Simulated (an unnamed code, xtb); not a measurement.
One start relaxed at several levels (xtb for GFN2-xTB, else the unnamed code in def2-TZVP with def2 ECPs; the unnamed code runs restricted): TaF5, start shape: square pyramidal.

```xyz
6

Ta    -0.0208    -0.0440    -0.0463
F      0.7193     1.5247     1.6049
F     -0.2983     1.3531    -1.9714
F     -2.3989     0.0334     0.2239
F     -0.0510    -2.0934     1.1921
F      2.0497    -0.7737    -1.0031
```
Charge 0, spin multiplicity 1.

The start has about C4v symmetry, which a relaxation tends to keep; saddle points are then followed down their imaginary modes, and whether a run stops on one can hang on numerical noise. Bonds are judged by distance (1.2 times the sum of covalent radii, 1.32 for bridging hydrogen, 1.5 where pieces are held stiffly; atoms across a flat four-ring of two O, N, S or halogen bridges, and doubly bridged s-block atoms, are not joined).

```
level               first stationary point  lowering from it (kcal/mol)                   final structure  point group  F–Ta bonds (Å)  lowest mode (cm⁻¹)  rough cost (core-s, shared machine)
------------  ----------------------------  ---------------------------  --------------------------------  -----------  --------------  ------------------  -----------------------------------
GFN2-xTB      first-order saddle, 78i cm⁻¹                          2.2  same bonds, trigonal bipyramidal          D3h  1.796 to 1.818                 106                                    -
PBE           first-order saddle, 70i cm⁻¹                          1.9  same bonds, trigonal bipyramidal          D3h  1.865 to 1.895                 101                                  200
B3LYP (VWN5)  first-order saddle, 73i cm⁻¹                          2.1  same bonds, trigonal bipyramidal          D3h  1.858 to 1.887                 104                                  300
```

Spin–orbit coupling is left out, which matters for heavy atoms.
